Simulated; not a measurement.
All-electron atom: Xe IV in [Kr] 4d8 5s2 5p3 5d2 (not the ground configuration).

All-electron calculation, Dirac Kohn-Sham, LDA (Slater exchange, Perdew-Wang correlation), spin-unpolarised, spherical densities, finite nucleus; open shells fill j = l - 1/2 first; Fermi nuclear charge, rms radius 4.7859 fm. Program: a radial shooting solver on a logarithmic mesh with Libxc functionals.

Energy parts (eV):
total: -202339.909
kinetic: 214928.375
electron-nucleus: -489438.524
Hartree: 77035.592
exchange-correlation: -4865.352

Orbitals (lengths in bohr, moments of r in powers of bohr; <r^-3> diverges for s and p1/2; r(90%) holds 90 % of the orbital's charge):
| orbital | occ. | eigenvalue (eV) | r(90%) | <r^-3> | small-component weight |
|---|---|---|---|---|---|
| 1s1/2 | 2 | -34367.58 | 0.0480 | - | 3.96e-02 |
| 2s1/2 | 2 | -5399.959 | 0.177 | - | 8.49e-03 |
| 2p1/2 | 2 | -5079.776 | 0.158 | - | 8.53e-03 |
| 2p3/2 | 4 | -4755.591 | 0.166 | 5565 | 8.08e-03 |
| 3s1/2 | 2 | -1151.392 | 0.451 | - | 2.53e-03 |
| 3p1/2 | 2 | -1018.078 | 0.446 | - | 2.48e-03 |
| 3p3/2 | 4 | -956.4378 | 0.462 | 1082 | 2.35e-03 |
| 3d3/2 | 4 | -721.0398 | 0.438 | 174.3 | 2.24e-03 |
| 3d5/2 | 6 | -707.9850 | 0.443 | 160.7 | 2.20e-03 |
| 4s1/2 | 2 | -252.1780 | 1.02 | - | 7.61e-04 |
| 4p1/2 | 2 | -204.4365 | 1.07 | - | 7.02e-04 |
| 4p3/2 | 4 | -191.5906 | 1.11 | 226.2 | 6.63e-04 |
| 4d3/2 | 4 | -113.5259 | 1.26 | 29.51 | 5.33e-04 |
| 4d5/2 | 4 | -111.3547 | 1.27 | 27.01 | 5.23e-04 |
| 5s1/2 | 2 | -58.8177 | 2.34 | - | 1.84e-04 |
| 5p1/2 | 2 | -45.3174 | 2.61 | - | 1.52e-04 |
| 5p3/2 | 1 | -43.1476 | 2.70 | 38.23 | 1.43e-04 |
| 5d3/2 | 2 | -24.4122 | 3.59 | 3.570 | 8.67e-05 |
| 5d5/2 | 0 | -24.1512 | 3.62 | 3.276 | 8.53e-05 |

The highest occupied level is 5d3/2 at -24.412 eV. The density falls to 0.001 e/bohr^3 at r = 4.01 bohr. Summed over all electrons, <r^2> = 44.47 bohr^2, which gives a Langevin (diamagnetic) susceptibility term of -35.2 x 10^-6 cm^3/mol.

The calculation behind this took 0.13 s of wall time on one thread (processor not recorded).
